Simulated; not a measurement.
C6H10Zr⁺, that is Zr(C5H4Me)H3 with one electron fewer, relaxed as a doublet with UKS PBE-D4/def2-SVP, starting from the PBE-D4/def2-SVP geometry of the neutral singlet. Force threshold 0.02 eV/Å.

In the def2 sets Zr takes a core potential; there is no spin–orbit coupling.

Start:

```
atom   x (Å)   y (Å)   z (Å)
 Zr1   0.453  -0.093   1.608
  C2  -0.480   0.322  -0.663
  C3  -1.574   1.334  -0.840
  C4   0.927   0.574  -0.736
  C5   1.612  -0.656  -0.499
  C6   0.639  -1.673  -0.287
  C7  -0.653  -1.070  -0.385
  H8  -2.479   1.056  -0.265
  H9  -1.864   1.403  -1.910
 H10  -1.250   2.344  -0.520
 H11   1.391   1.546  -0.941
 H12   2.701  -0.791  -0.453
 H13   0.849  -2.725  -0.060
 H14  -1.616  -1.580  -0.267
 H15  -1.327  -0.333   2.146
 H16   1.037   1.685   1.713
 H17   1.634  -1.342   2.357
```

Problem. Estimate the energy that the relaxation releases and the steps that it takes.

Solution. 28.0 kcal/mol, in 26 steps; 2 min on 2 threads of AMD EPYC 7R13 on a shared host. The force fell under the threshold at step 25, but the optimiser went on. No frequencies were taken in this run, so the end may be a saddle point.

Problem. Does the start keep its bonding and symmetry?

Solution. Bonds lost: Zr1–H16 (atoms count from 1). Bonds formed: C4–H16 (atoms count from 1).

Problem. Predict the relaxed structure.

Solution. 
Cartesian coordinates in Å:
```
Zr 0.3875 -0.0883 1.7409
C -0.4952 0.3682 -0.4843
C -1.5952 1.3576 -0.6667
C 0.9709 0.7281 -0.4773
C 1.6637 -0.5786 -0.2195
C 0.7069 -1.6068 -0.2044
C -0.6048 -1.0302 -0.3463
H -2.5813 0.9155 -0.4326
H -1.6178 1.7090 -1.7223
H -1.4559 2.2680 -0.0448
H 1.3377 1.3304 -1.3413
H 2.7524 -0.7064 -0.1428
H 0.9221 -2.6750 -0.0709
H -1.5490 -1.5899 -0.3429
H -1.3904 -0.4092 2.0115
H 1.1919 1.5091 0.3706
H 1.3565 -1.5015 2.3731
```
Bond lengths: 6 × C–C 1.40 to 1.51 Å; 5 × C–Zr 2.39 to 2.50 Å; 8 × C–H 1.10 to 1.17 Å; 2 × H–Zr 1.83 Å.
